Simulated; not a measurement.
cis-[MnF2(acac)2]- (C10H14F2MnO4⁻). The state is a singlet with charge -1. Geometry PBE-D4/def2-SVP.

```xyz
31

Mn    1.391    0.422    0.615
F     2.193    2.015    0.595
F     2.585   -0.557    1.509
O    -0.194    1.258   -0.160
C    -0.404    1.286   -1.426
C    -1.709    1.947   -1.831
C     0.454    0.775   -2.422
C     1.722    0.177   -2.184
C     2.553   -0.294   -3.365
O     2.261    0.001   -1.042
H    -1.891    1.911   -2.923
H    -2.551    1.453   -1.302
H    -1.709    3.008   -1.501
H     0.130    0.872   -3.469
H     2.032   -0.169   -4.335
H     2.818   -1.363   -3.231
H     3.511    0.267   -3.398
O     0.539    0.849    2.278
C    -0.460    0.206    2.743
C    -1.055    0.777    4.018
C    -1.033   -0.963    2.172
C    -0.582   -1.600    0.997
C    -1.262   -2.873    0.527
O     0.387   -1.211    0.249
H    -1.513    1.768    3.807
H    -1.824    0.119    4.466
H    -0.248    0.954    4.759
H    -1.881   -1.422    2.703
H    -2.135   -3.151    1.149
H    -0.535   -3.713    0.533
H    -1.589   -2.748   -0.527
```

Single mean-field runs in def2-TZVP are fitted with def2-universal-jkfit. A triplet lies near this restricted singlet, and broken spin symmetry wasn't tried. At PBE-D4/def2-TZVP, BLYP-D4/def2-TZVP, r2SCAN-D4/def2-TZVP the highest occupied level of the charge -1 singlet lies above zero (up to 0.39 eV). The electron is either unbound and held by the finite basis, or the level is raised by self-interaction error. At PBE-D4/def2-TZVP, BLYP-D4/def2-TZVP an occupied level lies above an empty one. The name describes the quintet; other states may take another shape. At PBE0-D4/def2-TZVP a quintet of charge -1 lies 2.63 eV below the restricted singlet, each at its own geometry.

(1) Estimate the orbital energies around the gap (eV) with HF/def2-TZVP, PBE-D4/def2-TZVP, BLYP-D4/def2-TZVP, r2SCAN-D4/def2-TZVP, PBE0-D4/def2-TZVP.

Results:

(1) 
```tsv
orbital	HF/def2-TZVP	PBE-D4/def2-TZVP	BLYP-D4/def2-TZVP	r2SCAN-D4/def2-TZVP	PBE0-D4/def2-TZVP
HOMO−5	-8.37	-2.86	-2.75	-3.12	-4.33
HOMO−4	-8.32	-2.48	-2.38	-2.75	-3.97
HOMO−3	-8.18	-1.87	-1.74	-2.09	-2.99
HOMO−2	-7.98	-1.86	-1.72	-2.07	-2.94
HOMO−1	-5.54	0.26	0.34	0.05	-1.77
HOMO	-5.43	0.33	0.39	0.07	-1.63
LUMO	6.01	0.07	0.26	0.36	2.05
LUMO+1	6.13	1.73	1.84	1.81	2.47
LUMO+2	6.19	1.76	1.87	1.83	2.52
LUMO+3	6.67	2.38	2.55	2.69	3.89
LUMO+4	6.80	2.80	3.00	3.35	4.18
LUMO+5	6.88	3.19	3.18	3.91	4.34
```

Timing: 5 timed runs behind this (inputs of 31 atoms) took 2.9 to 4.2 s of wall time each (median 4.1 s), on one NVIDIA H100 GPU, with 2 threads of AMD EPYC 7R13. Among them: PBE-D4/def2-TZVP single point, 3.8 s; r2SCAN-D4/def2-TZVP single point, 4.1 s; BLYP-D4/def2-TZVP single point, 4.2 s; PBE0-D4/def2-TZVP single point, 4.2 s. Launch command: `dft run in.yaml --threads 2 --pin off --events-out ev --progress --plain --max-ram 22528MiB --backend cuda --devices 0, --max-vram 18GiB`. This isn't a like-for-like benchmark. The hosts and some GPUs were shared, and the program was a development build.
